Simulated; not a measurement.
Reading a saddle point

A first-order saddle point of GeH4Br, doublet, PBE0-D4/def2-TZVP, with one imaginary mode of 448i cm⁻¹:

Br1  (-1.064, -1.130, -0.133)
Ge2  (0.606, 0.650, 0.079)
H3  (-2.268, -2.436, -0.296)
H4  (0.991, 1.068, -1.345)
H5  (-0.059, 1.794, 0.853)
H6  (1.794, 0.054, 0.843)
(Å)

Computed with an electronic-structure code (basis: def2-TZVPP and def2-QZVPP); correlated methods freeze the cores; orbitals are unrestricted. Filled d shells of the heavier atoms are correlated. The def2 sets are not built for correlating such inner shells, so the correlated values are less sure here. Extrapolation: Hartree–Fock as exp(−7.88 √X), correlation as X^−2.97.

Question: Which contacts change along the imaginary mode, and what lies on either side? (A judgement: the text doesn't fix the answer.)

Answer: By the calculation: The step is GeH₃Br ([GeH3][Br]) + H → GeH₃ + HBr, with the molecules in contact on both sides. Shortening one way: Br1–H3; lengthening the same way: Br1–Ge2.
```json
{"pair": "Br1–H3", "one side (Å)": "3.54", "saddle (Å)": "1.78", "other side (Å)": "1.42"}
{"pair": "Br1–Ge2", "one side (Å)": "2.31", "saddle (Å)": "2.45", "other side (Å)": "3.79"}
```

Question: Which side is lower, and how far does the saddle lie above each? (Judge from chemistry; the value comes from the calculation.)

Answer: By the calculation: The side with Br1–H3 short is lower by 0.224 eV; the saddle lies 0.586 eV above it and 0.363 eV above the other (CCSD(T) at an estimated basis limit (MP2 extrapolated from triple and quadruple zeta, plus CCSD(T) − MP2 in triple zeta); electronic energies).

No T1 diagnostic of these runs exceeds 0.014. ⟨S²⟩ of the unrestricted Hartree–Fock references: 0.75 to 0.80 (a pure state has 0.75).

Radical steps of this kind take place in plasma deposition and etching.

Labels in which every atom is bracketed show which atoms are joined, not bond orders.

For scale, one of the runs: CCSD(T)/def2-TZVPP, 152 basis functions, launched by `dft run in.yaml --threads 4 --pin off --events-out ev --progress --plain --max-ram 9574MiB`. The run took 100 s on 4 CPU threads of an Arm Neoverse V1 (shared host), with 2.6 GiB of host memory at its peak.
